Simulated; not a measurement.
Consider the ligand exchange at the Si–O bond: `O[SiH2]OC(O)F` + `OC=S` → `O[SiH2]OC=S` + `OC(O)F`.

Isolated molecules relaxed with PBE0-D4/def2-TZVP; ΔE leaves out vibrations. CCSD(T)/CBS is the MP2 limit (def2-TZVPP, def2-QZVPP) plus CCSD(T) − MP2 in def2-TZVPP, frozen cores. This one scheme is used for every species. Functionals use def2-TZVPP. One conformer a species, not always the lowest.

`O[SiH2]OC(O)F`:

Cartesian coordinates in Å:
```
O 1.790 -0.046 1.249
Si 1.330 -0.445 -0.268
O -0.309 -0.703 -0.378
C -1.260 0.094 0.190
O -2.415 0.077 -0.512
F -0.748 1.397 0.240
H 1.639 0.858 1.529
H 1.929 -1.754 -0.586
H 1.719 0.606 -1.236
H -1.481 -0.181 1.224
H -2.195 0.098 -1.451
```

`OC=S`:

Cartesian coordinates in Å:
```
O 0.405 -0.405 -0.828
C -0.247 0.035 0.246
S -1.669 -0.537 0.725
H 1.236 0.075 -0.930
H 0.274 0.832 0.786
```

`O[SiH2]OC=S`:

```xyz
9

O    -0.547    0.303    1.869
Si    0.330    0.782    0.582
O    -0.282    0.154   -0.843
C    -0.024   -1.055   -1.334
S    -0.744   -1.686   -2.625
H    -1.445    0.621    1.972
H     0.277    2.242    0.366
H     1.688    0.241    0.794
H     0.747   -1.602   -0.781
```

`OC(O)F`:

Z-matrix (Å, degrees):
```
C
O 1 1.368
F 1 1.359 2 110.7
O 1 1.380 2 113.2 3 -117.0
H 1 1.095 2 106.9 3 117.6
H 2 0.966 1 107.6 3 63.9
H 4 0.962 1 107.9 2 -60.7
```

| level | ΔE (eV) |
| --- | --- |
| PBE | 0.13 |
| PBE0 | 0.12 |
| CCSD(T)/def2-TZVPP | 0.10 |
| CCSD/CBS(def2) | 0.10 |

**Question.** What does CCSD(T)/CBS give? (Best estimate.)

**Answer.** Computed: +0.11 eV. The listed levels differ from it by 0.02, 0.01, -0.01, -0.01 eV.

Largest T1 diagnostic among the species: 0.018.

CCSD(T)/CBS has its own doubt, a few kJ/mol and more with outer-core shells, so smaller differences from it don't rank the levels.

Wall-clock times of runs on species here (5 to 11 atoms): PBE0-D4/def2-TZVPP single point (4 runs), 1.3 to 3.6 s each on 2 to 4 threads; PBE0-D4/def2-TZVP relaxation (4 runs), 12 to 54 s each on 2 to 4 threads; CCSD(T)/def2-QZVPP single point, 38 s on 2 threads; CCSD(T)/def2-TZVPP single point (4 runs), 5 s to 5.9 min each on 2 to 4 threads. They ran on Arm Neoverse V1 or Intel Xeon Platinum 8259CL (where recorded). Some hosts were shared with other jobs. The program was a development build.
